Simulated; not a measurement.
Initial-state core-level shifts of the plutonium ion Pu+ when its valence configuration changes from [Rn] 5f6 7s1. Method: Dirac Kohn-Sham, BLYP, spin-unpolarised, spherical densities, point nucleus; open shells are shared between the two j in proportion to 2j + 1; computed with a radial shooting solver on a logarithmic mesh with Libxc functionals. Shifts are changes of the shell-averaged eigenvalues in eV (positive: less bound).

valence               2p       4s       4p       4d
5f5.5 7s1.5       -2.660   -2.779   -2.776   -2.776
5f6 7s0.5 7p0.5   -0.680   -0.675   -0.675   -0.675
5f5 7s1.5 7p0.5   -6.330   -6.578   -6.571   -6.571
5f7               +4.095   +4.283   +4.280   +4.282
5f4 7s1 7p2      -15.012  -15.552  -15.531  -15.527
5f6 7p1           -1.344   -1.334   -1.334   -1.334
5f6 6d1           +0.904   +0.882   +0.883   +0.884
5f5 7s1 7p1       -7.016   -7.262   -7.255   -7.254
5f5 7s2           -5.627   -5.877   -5.871   -5.870

Timing: 10 timed runs behind this took 0.24 to 0.27 s of wall time each (median 0.26 s), on one thread (processor not recorded).
